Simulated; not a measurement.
Reactions of CH$_{7}$AlClNSi, SMILES `[NH2][AlH][CH2][SiH2]Cl`.

Isolated molecules relaxed with PBE0-D4/def2-TZVP; ΔE leaves out vibrations. CCSD(T)/CBS is the MP2 limit (def2-TZVPP, def2-QZVPP) plus CCSD(T) − MP2 in def2-TZVPP, frozen cores. This one scheme is used for every species. DFT in def2-TZVPP. For Br outer-core shells are correlated without core-valence functions, which leaves a few kJ/mol of doubt a bond. Scalar relativity is left out up to krypton. Each species was taken in one conformer, which may not be the lowest. Close contacts that the SMILES don't draw, and that count in the energies: Cl···Al 2.70 Å in `[NH2][AlH][CH2]Cl`.

```json
{"reaction": "`[NH2][AlH][CH2][SiH2]Cl` + `CNC` → `CN[CH2][AlH][NH2]` + `C[SiH2]Cl`", "ωB97X-V (kcal/mol)": "7.7", "MP2/CBS(def2) (kcal/mol)": "8.6", "ωB97M-V (kcal/mol)": "7.7", "B2PLYP (kcal/mol)": "7.7", "CCSD(T)/CBS(def2) (kcal/mol)": "8.2"}
{"reaction": "`[NH2][AlH][CH2][SiH2]Cl` + H₂ → `C[SiH2]Cl` + `[NH2][AlH2]`", "ωB97X-V (kcal/mol)": "-1.5", "MP2/CBS(def2) (kcal/mol)": "1.6", "ωB97M-V (kcal/mol)": "-0.5", "B2PLYP (kcal/mol)": "-2.5", "CCSD(T)/CBS(def2) (kcal/mol)": "0.0"}
{"reaction": "`[NH2][AlH][CH2][SiH2]Cl` + HBr → `[NH2][AlH][Br]` + `C[SiH2]Cl`", "ωB97X-V (kcal/mol)": "-36.3", "MP2/CBS(def2) (kcal/mol)": "-37.2", "ωB97M-V (kcal/mol)": "-35.9", "B2PLYP (kcal/mol)": "-37.5", "CCSD(T)/CBS(def2) (kcal/mol)": "-36.3"}
{"reaction": "`[NH2][AlH][CH2][SiH2]Cl` + `[SiH3]N[SiH3]` → `[NH2][AlH][N]([SiH3])[SiH3]` + `C[SiH2]Cl`", "ωB97X-V (kcal/mol)": "-20.3", "MP2/CBS(def2) (kcal/mol)": "-21.1", "ωB97M-V (kcal/mol)": "-20.2", "B2PLYP (kcal/mol)": "-20.8", "CCSD(T)/CBS(def2) (kcal/mol)": "-20.8"}
{"reaction": "`[NH2][AlH][CH2][SiH2]Cl` + `N=CO` → `N=C(O)C[SiH2]Cl` + `[NH2][AlH2]`", "ωB97X-V (kcal/mol)": "8.9", "MP2/CBS(def2) (kcal/mol)": "10.5", "ωB97M-V (kcal/mol)": "9.9", "B2PLYP (kcal/mol)": "9.7", "CCSD(T)/CBS(def2) (kcal/mol)": "10.2"}
{"reaction": "`[NH2][AlH][CH2][SiH2]Cl` + HCl → `[NH2][AlH][CH2]Cl` + `[SiH3]Cl`", "ωB97X-V (kcal/mol)": "22.0", "MP2/CBS(def2) (kcal/mol)": "24.2", "ωB97M-V (kcal/mol)": "22.7", "B2PLYP (kcal/mol)": "21.3", "CCSD(T)/CBS(def2) (kcal/mol)": "23.1"}
{"reaction": "`[NH2][AlH][CH2][SiH2]Cl` + `[SiH3][SiH2]Cl` → `[NH2][AlH][SiH2][SiH2]Cl` + `C[SiH2]Cl`", "ωB97X-V (kcal/mol)": "-1.4", "MP2/CBS(def2) (kcal/mol)": "0.3", "ωB97M-V (kcal/mol)": "0.0", "B2PLYP (kcal/mol)": "-1.0", "CCSD(T)/CBS(def2) (kcal/mol)": "-1.2"}
{"reaction": "`[NH2][AlH][CH2][SiH2]Cl` + `CNC` → `C[N](C)[AlH][NH2]` + `C[SiH2]Cl`", "ωB97X-V (kcal/mol)": "-15.6", "MP2/CBS(def2) (kcal/mol)": "-16.2", "ωB97M-V (kcal/mol)": "-15.3", "B2PLYP (kcal/mol)": "-16.8", "CCSD(T)/CBS(def2) (kcal/mol)": "-15.7"}
```

Largest T1 diagnostic: 0.014, for `N=CO`.

Wall-clock times of runs on species here (2 to 14 atoms): PBE0-D4/def2-TZVPP single point (18 runs), 0.05 to 6 s each on 2 to 4 threads, plus one NVIDIA H100 GPU for one of the runs; wB97M-V/def2-TZVPP single point (18 runs), 0.15 to 20 s each on 2 to 4 threads, plus one NVIDIA H100 GPU for one of the runs; PBE0-D4/def2-TZVP relaxation (18 runs), 0.15 to 82 s each on 2 to 4 threads, plus one NVIDIA H100 GPU for one of the runs; PBE0-D4/def2-TZVP vibrational analysis (13 runs), 0.15 s to 2.8 min each on 2 to 4 threads. They ran on various AMD EPYC, Arm Neoverse and Intel Xeon processors (where recorded). Some hosts and some GPUs were shared with other jobs. The program was a development build.
